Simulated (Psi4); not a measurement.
The Psi4 input:
```
memory 2 GB

molecule mol {
0 1
Si   -0.822684   -0.117697    0.010566
S     0.148188    1.741387    0.478697
S     0.618341   -1.631723   -0.488541
H    -1.529385   -0.463898    1.226962
H    -1.628480    0.012117   -1.186406
H     0.971344    1.760181   -0.560152
H     1.439628   -1.415254    0.529188
symmetry c1
}

set {
  basis 6-31g
  reference rks
  puream true
  save_jk true
  tdscf_states [5]
  tdscf_tda false
  d_convergence 1e-8
}

energy('td-b3lyp')
print_variables()
```

Problem. Estimate the total energy that B3LYP/6-31G, TDDFT in Psi4 1.11 returns for this input.

Solution. -1088.2219 Eh

Problem. What is the computed dipole moment (B3LYP/6-31G, TDDFT)?

Solution. 0.29 D

Problem. Estimate the lowest excitation energy found that B3LYP/6-31G, TDDFT returns for this input.

Solution. 6.01 eV

Problem. Estimate the excitation energies found that B3LYP/6-31G, TDDFT returns for this input.

Solution. 6.01, 6.11, 6.18, 6.55, 7.01 eV

Problem. What is the computed number of basis functions (B3LYP/6-31G, TDDFT)?

Solution. 47
